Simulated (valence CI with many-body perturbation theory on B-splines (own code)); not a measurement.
Ra⁷⁵⁺: electric-dipole lines

Computed by configuration interaction combined with many-body perturbation theory (CI+MBPT): three valence electrons over a frozen Dirac-Fock core [Ne], radial functions for each j: 11 s, 11 p, 9 d, 7 f, 5 g, 2 h, 1 i, with the one-electron correlation potential Σ1 (screened to all orders), the two-electron term Σ2, the three-electron term Σ3, Breit, model QED; selected single and double excitations, second order for the rest (own B-spline code, finite nucleus).

No measured spectrum was set against this ion. As an estimate, large intervals hold to a few tenths of a per cent, small ones and those within an open d or f shell to about a per cent.

Lines 51 to 100 of 258 in falling wavelength, among levels below 22041 × 10³ cm⁻¹, chosen from the strongest by gf and those to the six lowest levels. Wavelengths and rates use the calculated energies. Electric multipoles are in the length gauge, E1 and E2 with the static RPA response of the core. Weak lines are less certain than strong ones. Lines between different terms over intervals too small for the method are left out, as are lines whose strength nearly cancels. The highest levels of a list are the least certain.

Levels are named by their leading jj configuration (3d3/2^4 stands for four electrons in 3d with j = 3/2), which in mixed levels can hold well under half, so a name can repeat and another be missing. Letters in brackets count levels of one name in rising energy.

```tsv
λ vac (Å)	Upper	Lower	A (s⁻¹)	S (a.u.)
28.50	(3s 3d3/2 3d5/2) J=3/2 [b]	(3s 3p3/2 3d3/2) J=1/2 [c]	2.02e+11	9.23e-03
28.47	(3s 3d3/2 3d5/2) J=7/2 [b]	(3s 3p3/2 3d3/2) J=5/2 [b]	5.10e+11	4.65e-02
28.46	(3s 3d3/2 3d5/2) J=5/2 [b]	(3s 3p3/2 3d3/2) J=5/2 [b]	1.73e+11	1.18e-02
28.00	(3s 3p1/2 3d5/2) J=3/2	(3s 3p1/2 3p3/2) J=1/2	4.79e+11	2.07e-02
27.98	(3p1/2 3p3/2 3d5/2) J=3/2 [a]	(3p1/2 3p3/2^2) J=3/2	2.99e+11	1.29e-02
27.89	(3s 3p1/2 3d5/2) J=5/2 [a]	(3s 3p1/2 3p3/2) J=5/2	1.97e+10	1.26e-03
27.79	(3s 3d3/2 3d5/2) J=1/2	(3s 3p3/2 3d3/2) J=1/2 [c]	5.48e+11	1.16e-02
27.60	(3s 3d3/2 3d5/2) J=5/2 [b]	(3s 3p3/2 3d3/2) J=3/2 [b]	3.42e+11	2.13e-02
27.33	(3s 3p1/2 3d5/2) J=5/2 [b]	(3s 3p1/2 3p3/2) J=3/2 [b]	3.82e+11	2.31e-02
27.32	(3s 3p3/2 3d5/2) J=1/2	(3s 3p3/2^2) J=1/2	7.60e+11	1.53e-02
27.21	(3p1/2 3p3/2 3d5/2) J=3/2 [b]	(3s 3p3/2 3d3/2) J=1/2 [b]	1.39e+11	5.55e-03
27.16	(3s 3p3/2 3d5/2) J=5/2 [a]	(3s 3p3/2^2) J=5/2	5.00e+11	2.97e-02
27.14	(3p1/2 3p3/2 3d5/2) J=5/2 [a]	(3p1/2 3p3/2^2) J=5/2	3.18e+11	1.88e-02
27.12	(3p1/2 3p3/2 3d5/2) J=1/2	(3s 3p3/2 3d3/2) J=1/2 [a]	4.76e+11	9.37e-03
27.09	(3s 3d3/2 3d5/2) J=3/2 [b]	(3s 3p3/2 3d3/2) J=3/2 [b]	3.37e+11	1.32e-02
27.06	(3s 3p1/2 3d5/2) J=3/2	(3s 3p1/2 3p3/2) J=3/2 [b]	1.34e+11	5.26e-03
27.04	(3s 3d3/2 3d5/2) J=7/2 [a]	(3s 3p3/2 3d3/2) J=5/2 [a]	6.40e+11	5.00e-02
27.01	(3p1/2^2 3d5/2) J=5/2	(3p1/2^2 3p3/2) J=3/2	3.01e+11	1.76e-02
26.85	(3s 3p3/2 3d5/2) J=5/2 [b]	(3s 3p3/2^2) J=3/2	1.12e+12	6.43e-02
26.78	(3p1/2 3p3/2 3d5/2) J=3/2 [b]	(3s 3p3/2 3d3/2) J=1/2 [a]	3.29e+11	1.25e-02
26.75	(3s^2 3d5/2) J=5/2	(3s^2 3p3/2) J=3/2	6.88e+11	3.90e-02
26.72	(3s 3p1/2 3d5/2) J=7/2	(3s 3p1/2 3p3/2) J=5/2	5.07e+11	3.82e-02
26.70	(3p1/2 3p3/2 3d5/2) J=5/2 [b]	(3p1/2 3p3/2^2) J=3/2	9.74e+11	5.49e-02
26.69	(3s 3d3/2 3d5/2) J=5/2 [a]	(3s 3p3/2 3d3/2) J=3/2 [a]	5.45e+11	3.07e-02
26.61	(3s 3p3/2 3d5/2) J=7/2 [a]	(3s 3p3/2^2) J=5/2	7.45e+11	5.54e-02
26.49	(3s 3p1/2 3d5/2) J=5/2 [a]	(3s 3p1/2 3p3/2) J=3/2 [a]	6.29e+11	3.46e-02
26.47	(3s 3p3/2 3d5/2) J=3/2 [b]	(3s 3p3/2^2) J=1/2	5.51e+11	2.02e-02
26.41	(3s 3d3/2 3d5/2) J=3/2 [a]	(3s 3p3/2 3d3/2) J=1/2 [b]	3.82e+11	1.39e-02
26.40	(3p1/2 3p3/2 3d5/2) J=7/2 [b]	(3p1/2 3p3/2^2) J=5/2	7.81e+11	5.67e-02
26.21	(3s 3d3/2 3d5/2) J=3/2 [a]	(3s 3p3/2 3d3/2) J=3/2 [a]	1.58e+11	5.60e-03
26.02	(3s 3p1/2 3d5/2) J=5/2 [b]	(3s 3p1/2 3p3/2) J=5/2	1.41e+11	7.37e-03
26.01	(3s 3d3/2 3d5/2) J=3/2 [a]	(3s 3p3/2 3d3/2) J=1/2 [a]	1.47e+11	5.09e-03
25.95	(3p1/2^2 3d5/2) J=5/2	(3s 3p1/2 3d3/2) J=3/2 [a]	1.40e+11	7.26e-03
25.91	(3s 3d3/2 3d5/2) J=9/2	(3s 3p3/2 3d3/2) J=7/2	6.96e+11	5.97e-02
25.78	(3s 3p1/2 3d5/2) J=3/2	(3s 3p1/2 3p3/2) J=5/2	2.51e+10	8.50e-04
25.52	(3s 3d3/2 3d5/2) J=5/2 [b]	(3s 3p3/2 3d3/2) J=5/2 [a]	1.32e+11	6.48e-03
25.47	(3s 3d3/2 3d5/2) J=7/2 [b]	(3s 3p3/2 3d3/2) J=7/2	1.26e+11	8.21e-03
25.22	(3s 3p3/2 3d5/2) J=7/2 [b]	(3s 3p3/2^2) J=5/2	4.10e+11	2.60e-02
24.81	(3s 3p1/2 3d5/2) J=5/2 [b]	(3s 3p1/2 3p3/2) J=3/2 [a]	6.24e+09	2.82e-04
24.59	(3s 3p1/2 3d5/2) J=3/2	(3s 3p1/2 3p3/2) J=3/2 [a]	7.63e+10	2.24e-03
20.01	(3s^2 3p3/2) J=3/2	(3s 3p1/2^2) J=1/2	3.45e+09	5.46e-05
17.27	(3p1/2^2 3d3/2) J=3/2	(3s^2 3p3/2) J=3/2	4.34e+08	4.41e-06
13.46	(3p1/2^2 3d5/2) J=5/2	(3s^2 3p3/2) J=3/2	2.45e+07	1.77e-07
12.05	(3s 3p1/2 3p3/2) J=3/2 [a]	(3s^2 3p1/2) J=1/2	7.20e+10	2.49e-04
11.97	(3s 3p3/2 3d5/2) J=5/2 [a]	(3s^2 3d5/2) J=5/2	1.72e+12	8.74e-03
11.96	(3p1/2 3p3/2 3d5/2) J=7/2 [a]	(3s 3p1/2 3d5/2) J=5/2 [b]	5.54e+11	3.74e-03
11.89	(3s 3p3/2^2) J=5/2	(3s^2 3p3/2) J=3/2	3.24e+12	1.62e-02
11.86	(3s 3p3/2 3d5/2) J=7/2 [a]	(3s^2 3d5/2) J=5/2	3.87e+11	2.55e-03
11.85	(3p1/2 3p3/2^2) J=3/2	(3s 3p1/2 3p3/2) J=1/2	5.37e+12	1.77e-02
11.85	(3p1/2 3p3/2 3d5/2) J=3/2 [a]	(3s 3p1/2 3d5/2) J=3/2	3.89e+12	1.28e-02
```

Run time: the run behind this took 92 s of wall time on one thread of Arm Neoverse V1. The host was shared, so the time is rough.
